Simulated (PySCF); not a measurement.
# A ladder of Hamiltonians for Md⁹¹⁺ (mendelevium, charge +91)

Occupied: 1s1/2, 2s1/2, 2p1/2, 2p3/2. Hartree-Fock calculated with PySCF 2.14 in an uncontracted even-tempered set (18 s from 31 bohr⁻², ratio 2.3; 16 p from 37 bohr⁻², ratio 2.3), Gaussian nucleus throughout. NR is non-relativistic, sf-X2C the spin-free one-electron X2C Hamiltonian, X2C adds the bare one-electron spin-orbit term, X2C-SNSO screens it by Boettger's factors, DC is four-component Dirac-Coulomb, and the Gaunt term is added at first order (total energies over the DC spinors, levels after relaxing the spinors in that mean field). QED terms are absent. Levels marked empty are virtual spinors of this ion.

```csv
level (eV),NR,sf-X2C,X2C,X2C-SNSO
1s1/2,-132271.0,-156789.7,-156675.9,-156681.2
2s1/2,-30852.2,-38220.3,-38191.2,-38192.5
2p1/2,-30321.5,-32608.0,-37529.2,-37390.0
2p3/2,-30321.5,-32608.0,-31032.7,-31061.0
3s1/2 (empty),-13113.9,-15467.1,-15461.8,-15462.0
3p1/2 (empty),-12929.8,-13877.8,-15226.7,-15189.7
3p3/2 (empty),-12929.8,-13877.8,-13429.6,-13437.7
```

Task: Where do the four-component calculations put these levels?

Result: 1s1/2: DC -156958.9, DC+Gaunt -156275.4; 2s1/2: DC -38243.0, DC+Gaunt -38158.5; 2p1/2: DC -37447.0, DC+Gaunt -37300.6; 2p3/2: DC -31088.6, DC+Gaunt -31006.8; 3s1/2 (empty): DC -15474.3, DC+Gaunt -15451.2; 3p1/2 (empty): DC -15205.1, DC+Gaunt -15167.1; 3p3/2 (empty): DC -13443.8, DC+Gaunt -13422.1 (eV).

```csv
Hamiltonian,E (hartree),E − E(DC) (hartree),CPU seconds
NR,-19529.7731,3178.3066,0.55
sf-X2C,-22560.0859,147.9938,0.4
X2C,-22694.2781,13.8016,0.39
X2C-SNSO,-22688.0201,20.0596,0.39
DC,-22708.0797,0.0000,23
DC+Gaunt,-22666.8603,41.2193,40
```

Weight of the small component: 1s1/2 0.159, 2s1/2 0.0391, 2p1/2 0.0391, 2p3/2 0.0321, 3s1/2 0.0155, 3p1/2 0.0154, 3p3/2 0.0135.

Koopmans' value for the highest occupied level at DC+Gaunt: 31006.8 eV, against an ionisation energy of 31000 ± 300 eV (theoretical estimate listed by NIST; NIST Atomic Spectra Database, ionization energies); the former lacks relaxation, correlation, QED and recoil.

The whole ladder took 70 s of wall time on 1 thread of Intel(R) Xeon(R) Platinum 8375C CPU @ 2.90GHz (shared host), launched as `OMP_NUM_THREADS=1 python relrun2.py TASK.json OUT` (a driver that calls PySCF for each Hamiltonian).

Dirac-Coulomb iterations, started from the X2C spinors:

```
with_ssss True, with_gaunt False, with_breit False
light speed = 137.03599967994
init E= -22378.2339690812
cycle= 1 E= -22708.0682734439  delta_E= -330  |g|= 9.44  |ddm|= 0.189
cycle= 2 E= -22708.0796460866  delta_E= -0.0114  |g|= 0.111  |ddm|= 0.00526
cycle= 3 E= -22708.0796517484  delta_E= -5.66e-06  |g|= 0.0021  |ddm|= 0.000165
cycle= 4 E= -22708.0796517507  delta_E= -2.31e-09  |g|= 1.49e-05  |ddm|= 2.74e-06
```
